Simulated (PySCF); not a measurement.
Telling isomers of C$_{5}$H$_{3}$FO apart by NMR

- GFN2-xTB geometry
- spin–spin couplings from B3LYP/pcJ-1 (spin–dipole term left out of most H,H and C,H couplings)
- shielding tensors at PBE0/pcSseg-1 (GIAO)
- run in PySCF
- no relativistic terms, one averaged value for each set of equivalent atoms, single conformer, no solvent model

References, each an isolated molecule treated in the same way: ¹H and ¹³C vs TMS. Multiplet labels drop J under 1 Hz and among equivalent protons, and merge close values. Unscaled 3J(H,H) run several per cent high. Vicinal couplings that depend on rotamer populations or ring flexing (ring, CH–CH, X–H and H–F types) are those of the one conformer. One-bond C–F couplings are unscaled and too large by tens of Hz. Shifts are as computed. Against solution values, carbons near 30 ppm lie about +3 ppm off and those near 130 ppm about +5 ppm. Of 1211 compounds with measured shifts, 218 miss one by over three times the rms of a fit or turn the order of signals round; such compounds aren't used in these exercises.

(1) Tabulate the signals of `C#C[C@H](F)C=C=O`, `C#CC(=O)/C=C/F`, `O=CC1=CC/1=C\F`, `C=Cc1c(F)c1=O`, `CC#CC(F)=C=O` and their relative energies.

(2) What is the quickest way to tell C#C[C@H](F)C=C=O from CC#CC(F)=C=O?

(3) What is the quickest way to tell C#C[C@H](F)C=C=O from C#CC(=O)/C=C/F?

(4) What is the quickest way to tell C#C[C@H](F)C=C=O from O=CC1=CC/1=C\F?

Answers

(1) 
| SMILES | carbon types | δC | δH | E rel. (kcal/mol) |
| --- | --- | --- | --- | --- |
| C#C[C@H](F)C=C=O | 2×C 3×CH | 201.2, 85.6, 85.2, 81.0, 28.2 | 5.95 (ddd, 1H), 3.78 (dd, 1H), 2.34 (dd, 1H) | 5.0 |
| C#CC(=O)/C=C/F | 2×C 3×CH | 177.5, 176.5, 120.9, 88.3, 87.1 | 8.03 (dd, 1H), 6.44 (dd, 1H), 2.85 (s, 1H) | 0.0 |
| O=CC1=CC/1=C\F | 2×C 3×CH | 179.7, 144.8, 135.6, 129.8, 104.3 | 10.55 (dd, 1H), 8.24 (dd, 1H), 7.15 (d, 1H) | 22.0 |
| C=Cc1c(F)c1=O | 3×C 1×CH 1×CH2 | 163.1, 146.0, 144.8, 142.0, 123.1 | 6.73 (m, 1H), 6.52 (m, 1H), 6.47 (m, 1H) | 1.2 |
| CC#CC(F)=C=O | 4×C 1×CH3 | 262.4, 149.9, 116.4, 67.8, 8.3 | 2.65 (d, 3H) | 7.8 |

Energies are electronic energies at PBE0/pcSseg-1 on these geometries, without zero-point or thermal terms, each for the one conformer computed, which needn't be the lowest.

(2) Both give the same number of carbon signals, but DEPT or the intensities differ. The first has a terminal alkyne carbon (CH) at 85.2 ppm, the second a central carbon of a ketene (C) at 262.4 ppm. Their most deshielded carbons lie at 201.2 and 262.4 ppm. In the proton spectra the most deshielded non-exchanging signals are 5.95 (ddd, J = 55.1, 11.0, 3.1 Hz, 1H) and 2.65 (d, J = 9.4 Hz, 3H).

(3) Both give the same number of carbon signals, with the same numbers of each carbon type, so the positions decide. The first has a terminal carbon of a ketene (CH) at 28.2 ppm, the second a β carbon of a C=C–C=O unit (CH) at 176.5 ppm. Their most deshielded carbons lie at 201.2 and 177.5 ppm. In the proton spectra the most deshielded non-exchanging signals are 5.95 (ddd, J = 55.1, 11.0, 3.1 Hz, 1H) and 8.03 (dd, J = 84.7, 12.2 Hz, 1H).

(4) Both give the same number of carbon signals, with the same numbers of each carbon type, so the positions decide. The first has a central carbon of a ketene (C) at 201.2 ppm, the second an aldehyde carbonyl carbon (CH) at 179.7 ppm. In the proton spectra the most deshielded non-exchanging signals are 5.95 (ddd, J = 55.1, 11.0, 3.1 Hz, 1H) and 10.55 (dd, J = 4.8, 1.0 Hz, 1H).

Wall-clock times with 10 atoms in the input: PBE0/pcSseg-1 NMR shielding (5 runs), 9.3 to 19 s each; B3LYP/pcJ-1 indirect spin-spin coupling (5 runs), 25 to 41 s each. They ran on one thread of various Arm Neoverse and Intel Xeon processors. Each time covers all that its run computed. The hosts were shared with other jobs.
